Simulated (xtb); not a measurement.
hydrogen bromide (HBr), singlet, geometry from GFN2-xTB, atoms displaced at random by about 0.06 Å a coordinate; GFN2-xTB run with xtb 6.7.1.

Starting point, a job that works:

Input for xtb:
```
$ xtb mol.xyz --gfn 2 --chrg 0 --uhf 0 --opt --json

# file mol.xyz
2

Br     0.02175775     0.06330472    -0.03207820
H     -0.12396109     0.02995556     1.34882826
```

It converges to -4.58872 Eh.

Edit:
```diff
-$ xtb mol.xyz --gfn 2 --chrg 0 --uhf 0 --opt --json
+$ xtb mol.xyz --gfn 3 --chrg 0 --uhf 0 --opt --json
```

Q: Predict the outcome of the edited job.

A: --gfn 3 names no method. The program accepts it and gives the same energy as the correct input, -4.58872 Eh, so here the slip does no harm.

Edit:
```diff
-$ xtb mol.xyz --gfn 2 --chrg 0 --uhf 0 --opt --json
+$ xtb mol.xyz --gfn 2 --chrg 0 --uhf 0 --opt --iterations 3 --json
```

Q: What happens when this is run?

A: --iterations 3 is too few SCF cycles. The run doesn't converge: `-1- scf: Self consistent charge iterator did not converge`.

Edit:
```diff
-$ xtb mol.xyz --gfn 2 --chrg 0 --uhf 0 --opt --json
+$ xtb mol.xyz --gfn 2 --chrg 0 --uhf 0 --opt --solvent --json
```

Q: What does the program do after this edit?

A: An option is misspelt. The program ignores the option; the run is otherwise unchanged.
